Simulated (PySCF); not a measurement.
C3H9NSi. Atoms are numbered in the order given.

```xyz
14

N      2.2975     0.3104     0.1664
Si     0.8429    -0.2652    -0.5893
C     -0.7665     0.5146    -0.0320
C     -1.4843    -0.0088     1.2001
C     -2.0642    -0.2643    -0.1580
H      2.7402     1.1540    -0.1845
H      2.4097     0.2431     1.1738
H      0.6973    -1.7256    -0.2998
H      1.0296    -0.0392    -2.0532
H     -0.8572     1.5956    -0.1961
H     -1.0442    -0.8550     1.7391
H     -1.9832     0.7169     1.8490
H     -2.9635     0.2851    -0.4508
H     -2.0211    -1.2847    -0.5535
```
Charge 0, spin multiplicity 1.

Geometry optimised at B3LYP-D3(BJ)/def2-SVP. One conformer was computed; it need not be the lowest.

Level of theory: M06-2X/def2-TZVP in PySCF.

Atomic charges (e):

| atom | meta-Löwdin | Löwdin | IAO | Mulliken |
|---|---|---|---|---|
| N1 | -0.75 | … | -0.87 | -0.70 |
| Si2 | 0.78 | 0.21 | 0.96 | 0.40 |
| C3 | -0.38 | -0.35 | -0.47 | -0.29 |
| C4 | -0.23 | … | -0.28 | -0.27 |
| C5 | -0.22 | … | -0.28 | -0.26 |
| H6 | 0.23 | … | 0.27 | 0.25 |
| H7 | 0.23 | … | 0.26 | 0.25 |
| H8 | -0.13 | -0.03 | -0.16 | -0.04 |
| H9 | -0.12 | -0.03 | -0.15 | -0.03 |
| H10 | 0.12 | 0.15 | 0.15 | 0.13 |
| H11 | 0.11 | … | 0.14 | 0.14 |
| H12 | 0.12 | … | 0.15 | 0.14 |
| H13 | 0.12 | … | 0.15 | 0.14 |
| H14 | 0.11 | … | 0.14 | 0.14 |

Q: Fill in the missing entries. (The exact figures need the calculation; the answer reports its results.)

A: 
- N1, Löwdin: -0.29
- C4, Löwdin: -0.25
- C5, Löwdin: -0.24
- H6, Löwdin: 0.16
- H7, Löwdin: 0.16
- H11, Löwdin: 0.13
- H12, Löwdin: 0.13
- H13, Löwdin: 0.13
- H14, Löwdin: 0.13

Computed Mayer and Wiberg (Löwdin basis) orders of the bonds:
| bond | Mayer | Wiberg |
|---|---|---|
| N1–Si2 | 1.11 | 1.52 |
| Si2–C3 | 0.95 | 1.09 |
| C3–C4 | 0.91 | 1.23 |
| C3–C5 | 0.90 | 1.23 |
| C4–C5 | 0.92 | 1.30 |
| N1–H6 | 0.91 | 0.96 |
| N1–H7 | 0.91 | 0.96 |
| Si2–H8 | 0.96 | 0.91 |
| Si2–H9 | 0.98 | 0.92 |
| C3–H10 | 0.95 | 0.82 |
| C4–H11 | 0.97 | 0.87 |
| C4–H12 | 0.97 | 0.88 |
| C5–H13 | 0.97 | 0.88 |
| C5–H14 | 0.97 | 0.87 |
